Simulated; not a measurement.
Reaction (ligand exchange at the Al–O bond): `[OH][Al]([F])[F]` + ethanol → `CC[O][Al]([F])[F]` + H₂O

Computed with an electronic-structure code on PBE0-D4/def2-TZVP structures; ΔE is electronic, products minus reactants. CBS: MP2 limit from def2 TZ/QZ plus the TZ coupled-cluster correction, frozen cores. This one scheme is used for every species. Functionals use def2-TZVPP. B3LYP here is the variant with VWN-RPA as its local correlation; programs differ in this. Each species was taken in one conformer, which may not be the lowest.

```json
{"level": "B3LYP-D4", "ΔE (kJ/mol)": "0.4"}
{"level": "PBE0", "ΔE (kJ/mol)": "6.0"}
{"level": "HF/def2-TZVPP", "ΔE (kJ/mol)": "5.5"}
{"level": "CCSD/CBS(def2)", "ΔE (kJ/mol)": "1.2"}
```

Q: What does CCSD(T)/CBS give? (Estimate.)

A: the program gave: +0.8 kJ/mol. The listed levels differ from it by -0.4, 5.2, 4.7, 0.4 kJ/mol.

Largest T1 diagnostic among the species: 0.013.

Leaving LDA and LC-ωPBE aside and taking each functional with its dispersion term where it has one, the values, not all of them listed here, spread over 5.7 kJ/mol, from BHLYP-D4 to B2PLYP. LDA lies −3.9 kJ/mol from PBE without D4. From BLYP to BHLYP (50 % exact exchange), in def2-TZVPP and without D4, ΔE moves by −3.1 kJ/mol. The D4 term adds −6.3 kJ/mol with B3LYP and −3.7 kJ/mol with PBE0; it sums over pairs of atoms, weighted by their polarisabilities, and B3LYP, whose exchange is more repulsive, gets the larger term.

CCSD(T)/CBS has its own doubt, a few kJ/mol and more with outer-core shells, so smaller differences from it don't rank the levels.

Wall-clock times of runs on species here (3 to 11 atoms): PBE0-D4/def2-TZVPP single point (4 runs), 0.2 to 2.5 s each; B3LYP-D4/def2-TZVPP single point (4 runs), 0.25 to 4 s each; PBE0-D4/def2-TZVP relaxation (4 runs), 0.8 to 42 s each; PBE0-D4/def2-TZVP vibrational analysis (4 runs), 0.8 s to 2.4 min each. They ran on 2 to 4 threads of AMD EPYC 7R13 or Arm Neoverse V2 (where recorded). Some hosts were shared, and the program was a development build.
